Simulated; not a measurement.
`C[S][Zn][S]C` + `[GeH3][TeH]` → `C[Te][GeH3]` + `C[S][Zn][SH]`  (substitution at a C–S bond)

Isolated molecules relaxed with PBE0-D4/def2-TZVP; ΔE leaves out vibrations. CCSD(T)/CBS adds triple-zeta CCSD(T) − MP2 to the extrapolated MP2 energy (def2 sets, frozen cores). DFT in def2-TZVPP. Elements past krypton have def2 core potentials. For Ge, Te outer-core shells are correlated without core-valence functions, which leaves a few kJ/mol of doubt a bond. Scalar relativity is left out up to krypton. One conformer a species, not always the lowest.

`C[S][Zn][S]C`:

```xyz
11

C     0.136   -2.372    1.608
S     1.187   -2.078    0.147
Zn    1.013    0.059   -0.127
S     0.870    2.198   -0.404
C    -0.535    2.348   -1.558
H     0.506   -1.843    2.485
H    -0.902   -2.098    1.421
H     0.180   -3.443    1.806
H    -0.665    3.414   -1.745
H    -0.334    1.853   -2.506
H    -1.457    1.960   -1.126
```

`[GeH3][TeH]`:

Cartesian coordinates in Å:
```
Ge 0.634 -0.130 -0.160
Te -1.380 0.224 1.377
H 0.936 1.146 -0.958
H 1.804 -0.458 0.777
H 0.380 -1.300 -1.120
H -2.374 0.518 0.084
```

`C[Te][GeH3]`:

```xyz
9

C    -0.725   -1.154   -1.091
Te   -0.522    0.984   -1.174
Ge    0.702    1.138    1.054
H     0.259   -1.617   -1.066
H    -1.249   -1.452   -1.998
H    -1.310   -1.435   -0.219
H     1.010    2.621    1.302
H     2.011    0.330    1.003
H    -0.178    0.586    2.188
```

`C[S][Zn][SH]`:

Cartesian coordinates in Å:
```
C -1.586 0.065 -0.619
S -0.854 1.014 0.756
Zn 1.228 0.456 0.645
S 3.324 -0.072 0.529
H -2.651 0.298 -0.618
H -1.468 -1.008 -0.478
H -1.169 0.361 -1.581
H 3.176 -1.114 1.366
```

```tsv
level	ΔE (kJ/mol)	difference from CCSD(T)/CBS
BLYP-D4	-28.4	6.1
r2SCANh-D4	-28.0	6.5
BHLYP-D4	-29.0	5.5
CAM-B3LYP-D4	-27.0	7.5
ωB97M-V	-28.7	5.8
B2PLYP	-29.6	4.9
revPBE	-26.2	8.3
PBE0	-26.4	8.1
r2SCANh	-27.8	6.7
r2SCAN0	-27.8	6.7
CAM-B3LYP	-25.9	8.6
CCSD/def2-SVP	-20.4	14.1
CCSD(T)/def2-SVP	-20.6	13.9
SCS-MP2/def2-QZVPP	-34.4	0.1
HF/CBS(def2)	-26.2	8.3
CCSD/CBS(def2)	-33.7	0.8
CCSD(T)/CBS	-34.5	0
```

Largest T1 diagnostic among the species: 0.014.

Leaving LDA and LC-ωPBE aside and taking each functional with its dispersion term where it has one, the values, not all of them listed here, spread over 2.9 kJ/mol, from PBE-QIDH to revPBE-D4. In def2-TZVPP, CCSD(T) changes the Hartree–Fock value by −6.4 kJ/mol (the triples alone add −0.8 kJ/mol) and MP2 by −9.5 kJ/mol. At CCSD(T), def2-SVP lies +13.9 kJ/mol from the extrapolated value and def2-TZVPP +2.1 kJ/mol.

Wall times of runs on species here (6 to 11 atoms): revPBE-D4/def2-TZVPP single point (4 runs), 1.4 to 13 s each on 2 to 4 threads, plus one NVIDIA H100 GPU for one of the runs; CAM-B3LYP-D4/def2-TZVPP single point (4 runs), 2.5 to 9.5 s each on 2 to 4 threads, plus one NVIDIA H100 GPU for one of the runs; B97M-V/def2-TZVPP single point (4 runs), 7 to 9 s each on 2 to 4 threads, plus one NVIDIA H100 GPU for one of the runs; PBE0-D4/def2-TZVP vibrational analysis (4 runs), 58 s to 1.7 min each on 2 to 4 threads, plus one NVIDIA H100 GPU for one of the runs. They ran on AMD EPYC 7R13 or Arm Neoverse V2 (where recorded). Some hosts and some GPUs were shared with other jobs. The program was a development build.
